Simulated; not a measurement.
Results of a calculation; reference values are marked as such.
Effect of the nuclear size on neutral seaborgium, [Rn] 5f14 6d4 7s2. Level of theory: Dirac Kohn-Sham, relativistic LDA (MacDonald-Vosko exchange, VWN5 correlation), spin-unpolarised, spherical densities, finite nucleus; open shells are shared between the two j in proportion to 2j + 1; Fermi nuclear charge, rms radius 5.97 fm (a radial shooting solver on a logarithmic mesh with Libxc functionals). The rms radius is varied about that value; shifts are against it.

rms radius (fm)  total energy shift (eV)  density at nucleus (e/bohr^3)  1s1/2 shift (meV)  2s1/2 shift (meV)  6s1/2 shift (meV)  6p1/2 shift (meV)  7s1/2 shift (meV)  6d5/2 shift (meV)  7p1/2 (empty) shift (meV)
4.821                               -512                      2.382e+07            -187000             -36900               -151              -9.88              -12.8               6.24                       1.53
5.7578                             -95.0                      2.067e+07             -34600              -6840              -28.0              -1.85              -2.37               1.16                      0.284
5.9666                                 0                      2.009e+07              0.000              0.000              0.000              0.000              0.000              0.000                      0.000
6.3306                               167                      1.916e+07              61000              12000               49.2               3.27               4.16              -2.04                     -0.499
6.7244                               350                      1.825e+07             128000              25200                103               6.87               8.71              -4.27                      -1.04

Slopes of the eigenvalues against <r^2> in GHz/fm^2, as finite differences over the two radii next to the reference (eigenvalue slopes, not the field-shift constants of lines): 1s1/2 3340000, 2s1/2 659000, 6s1/2 2700, 6p1/2 179, 7s1/2 228, 6d5/2 -112, 7p1/2 (empty) -27.3.

Cost: 5 timed runs behind this took 0.31 s of wall time each, on one thread (processor not recorded).
